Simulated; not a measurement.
These are the eigenvalues of the occupied orbitals of an atom or ion with whole-number occupations (hartree). Method: Dirac Kohn-Sham, Wu-Cohen GGA, spin-unpolarised, spherical densities, point nucleus; computed with a radial shooting solver on a logarithmic mesh with Libxc functionals.

1s1/2: -7650.733
2s1/2: -1577.159
2p1/2: -1527.247
2p3/2: -1058.327
3s1/2: -425.0148
3p1/2: -403.3158
3p3/2: -289.2453
3d3/2: -259.9317
3d5/2: -241.3596
4s1/2: -123.2531
4p1/2: -113.0895
4p3/2: -80.29122
4d3/2: -65.94684
4d5/2: -60.87546
4f5/2: -42.08937
4f7/2: -40.58425
5s1/2: -33.08658
5p1/2: -28.59543
5p3/2: -19.01518
5d3/2: -12.90460
5d5/2: -11.59157
6s1/2: -6.63696
6p1/2: -4.98347
5f5/2: -4.32043
5f7/2: -4.02920
6p3/2: -2.84840
6d3/2: -1.02106
6d5/2: -0.84141
7s1/2: -0.82173
7p1/2: -0.45381
6f5/2: -0.01562

Which element is it, and in what charge state? The configuration may be excited. Open shells, if any, fill j = l - 1/2 first.

Answer. Z = 115, moscovium, charge 0: Mc in [Rn] 5f14 6d10 7s2 7p2 6f1. The list shows which subshells hold electrons but not how many an open one holds; the 1s level, -7650.7 hartree, gives Z - s = 123.7 by -(Z - s)^2/2, which with screening and relativity narrows Z to a few neighbours, and the depths of the outer levels then fix element, charge and occupations together.

The calculation behind this took 0.57 s (wall time) on one thread (processor not recorded).
